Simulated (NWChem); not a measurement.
Molecule: BNH$_{6}$; SMILES of its parts B.N

```xyz
8

B      0.0000     0.0000     0.9161
H      0.8345     0.8345     1.2417
H     -1.1400     0.3055     1.2417
H      0.3055    -1.1400     1.2417
N      0.0000     0.0000    -0.7196
H      0.9188    -0.2462    -1.0894
H     -0.2462     0.9188    -1.0894
H     -0.6726    -0.6726    -1.0894
```
Atoms are numbered in this order, from 1.

Computed with NWChem. Pople sets run with spherical d functions. Medium grid unless said otherwise, to which SCAN and Minnesota functionals are sensitive. All runs use the structure optimised with PBE0/def2-SVP. B3LYP is NWChem's, with the RPA form of VWN correlation.

**Question.** Order these by “highest occupied level (eV)”, lowest first: B3LYP/6-31G*; PBE/6-31G*; MN15-L/6-31G*; MN15/6-31G*; r2SCAN0/6-31G*.

**Answer.** MN15/6-31G* (-8.07), r2SCAN0/6-31G* (-7.68), B3LYP/6-31G* (-7.19), MN15-L/6-31G* (-6.58), PBE/6-31G* (-5.97)
